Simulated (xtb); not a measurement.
cyclopentadiene (C5H6), singlet, geometry from GFN2-xTB, atoms displaced at random by about 0.1 Å a coordinate. Base run: xtb 6.7.1 with GFN1-xTB.

The xtb input:
```
$ xtb mol.xyz --gfn 1 --opt --json

# file mol.xyz
11

C     -0.82501104     0.70316113    -0.17778723
C      0.35035238     1.22884455     0.03198001
C      1.18009765     0.08858074     0.03904048
C      0.08069951    -1.19250524     0.00870772
C     -0.97920597    -0.80074796    -0.02572410
H     -1.87276408     1.45267998    -0.48091198
H      0.82168693     2.07940602    -0.29342025
H      1.78983769     0.08568981     1.01340003
H      1.95003245    -0.18406998    -0.89816501
H      0.49746874    -2.26543395     0.37314492
H     -1.88249762    -1.20054548    -0.11553265
```

Each row names what was changed in the base input (with any setting that the change needs).

```json
[
 {"change": "base", "ΔE vs base (µEh)": "0.0", "optimiser steps": "12"},
 {"change": "opt level = tight", "ΔE vs base (µEh)": "0.0", "optimiser steps": "12"},
 {"change": "engine = lbfgs", "ΔE vs base (µEh)": "-0.3", "optimiser steps": "-"},
 {"change": "alpb = acetone", "ΔE vs base (µEh)": "___", "optimiser steps": "12"},
 {"change": "engine = inertial", "ΔE vs base (µEh)": "44.1", "optimiser steps": "-"},
 {"change": "opt level = loose", "ΔE vs base (µEh)": "11.8", "optimiser steps": "9"},
 {"change": "opt level = extreme", "ΔE vs base (µEh)": "-0.9", "optimiser steps": "16"},
 {"change": "opt level = sloppy", "ΔE vs base (µEh)": "37.9", "optimiser steps": "8"},
 {"change": "opt level = crude", "ΔE vs base (µEh)": "97.1", "optimiser steps": "7"},
 {"change": "opt level = vtight", "ΔE vs base (µEh)": "-0.9", "optimiser steps": "15"}
]
```

Fill in the missing entries.


- alpb = acetone, ΔE vs base (µEh): -4695
